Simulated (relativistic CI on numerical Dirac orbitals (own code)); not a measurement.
# Sensitivity of the levels of Cm3+ to α and to the nuclear radius

Computed by Dirac-Coulomb-Breit CI, separate exchange-only KLI orbitals for each configuration, valence Slater integrals scaled by 0.85, P86 correlation energy added to each configuration, derivatives by finite differences, QED left out (own radial code, finite nucleus).

Configurations in the expansion (outside the closed core [Rn]): 5f⁷. The list is cut by size and lacks configurations that can hold low levels.

With x = (α/α₀)² − 1 an excitation energy changes as ω = ω₀ + qx; K = 2q/ω₀ is the relative enhancement. Terms are leading LS components, so labels can repeat. The field-shift factor is F = δν/δ⟨r²⟩ for the transition from the lowest level.

Lowest level 5f⁷ ⁸S°7/2.

```tsv
Level	ω₀ (cm⁻¹)	q (cm⁻¹)	K	F (GHz/fm²)
5f⁷ ⁴D°7/2	19288.4	-10510	-1.09	0.712
5f⁷ ⁶P°5/2	22237.9	-5397	-0.485	2.94
5f⁷ ⁶I°7/2	23196.7	-6117	-0.527	2.92
5f⁷ ⁶P°3/2	24248.7	-3101	-0.256	4.06
5f⁷ ⁶I°9/2	24661.1	-6091	-0.494	3.2
5f⁷ ⁶I°17/2	25990.4	-3973	-0.306	4.01
5f⁷ ⁶I°11/2	26413.9	-3120	-0.236	4.45
5f⁷ ⁶I°13/2	27240.6	-2140	-0.157	4.88
5f⁷ ⁶I°15/2	27482.3	-1459	-0.106	5.11
5f⁷ ⁶D°9/2	28272.6	-4011	-0.284	4.48
5f⁷ ⁶D°7/2	30704.2	-3977	-0.259	5
5f⁷ ⁶D°1/2	32188.5	718.1	0.0446	6.76
5f⁷ ⁶I°7/2	32620.8	-4221	-0.259	5.38
```

Correlation outside the listed configurations is missing or only estimated: errors of thousands of cm⁻¹ between configurations and terms are usual at this charge. Rates and lifetimes follow the computed energies and can be off by large factors. The fine structure of a lone outer electron comes out too small, for d and f at times inverted, and misplaced configurations move strength between like terms.
